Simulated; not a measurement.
C6HO4Rh⁻, that is Rh(CCH)(CO)4 with one electron more. The state is a doublet with charge -1. Geometry r2SCAN-D4/def2-SVP, that of the neutral singlet; atoms count from 1.

Cartesian coordinates in Å:
```
Rh 0.334 -0.080 -0.414
C -0.918 0.219 1.138
C -1.676 0.401 2.078
H -2.344 0.560 2.905
C 1.531 -0.365 -1.898
O 2.241 -0.534 -2.778
C 0.338 -1.931 0.213
O 0.278 -2.984 0.652
C 1.456 1.231 0.505
O 2.040 2.003 1.112
C -1.174 0.551 -1.486
O -2.107 0.929 -2.027
```

In the def2 sets Rh takes a core potential; there is no spin–orbit coupling. The highest occupied level of the charge -1 doublet lies above zero (up to 2.17 eV). By energy differences its removal costs 0.20 eV (vertical, to the charge 0 singlet, at PBE-D4/def2-TZVPD); a positive level beside a positive removal energy at the same level points to self-interaction error. The gap within one spin of the charge -1 doublet nearly closes, so an electron or hole may be smeared out by delocalisation error.

Question: Estimate the Mulliken populations from the PBE/def2-TZVPD orbitals of the program.

Answer: 
| atom | charge (e) | spin (α − β) | d electrons |
| --- | --- | --- | --- |
| Rh1 | -0.61 | 0.09 | 7.38 |
| C2 | -0.70 | 0.09 | – |
| C3 | 0.44 | -0.11 | – |
| H4 | 0.12 | 0.00 | – |
| C5 | 0.28 | 0.01 | – |
| O6 | -0.19 | -0.01 | – |
| C7 | 0.03 | 0.33 | – |
| O8 | -0.14 | -0.02 | – |
| C9 | 0.03 | 0.32 | – |
| O10 | -0.15 | -0.01 | – |
| C11 | 0.03 | 0.32 | – |
| O12 | -0.15 | -0.01 | – |
Mulliken values and Mayer orders depend strongly on the basis. With diffuse functions, as here, like atoms can get unlike values, and bond orders can come out too low or too high.

Question: Where does the spin sit?

Answer: Summed by element: Rh 0.09, C 0.97, H 0.00, O -0.05, of 1 unpaired in all. Largest on single atoms: C7 0.33, C9 0.32, C11 0.32.

Question: And the Mayer bond orders between bonded heavy atoms (over 0.3)?

Answer: Rh1–C2 1.07 (2.02 Å); Rh1–C5 0.92 (1.93 Å); Rh1–C7 1.16 (1.95 Å); Rh1–C9 1.17 (1.95 Å); Rh1–C11 1.17 (1.95 Å); C2–C3 0.69 (1.22 Å); C5–O6 2.12 (1.14 Å); C7–O8 1.91 (1.14 Å); C9–O10 1.91 (1.14 Å); C11–O12 1.91 (1.14 Å).
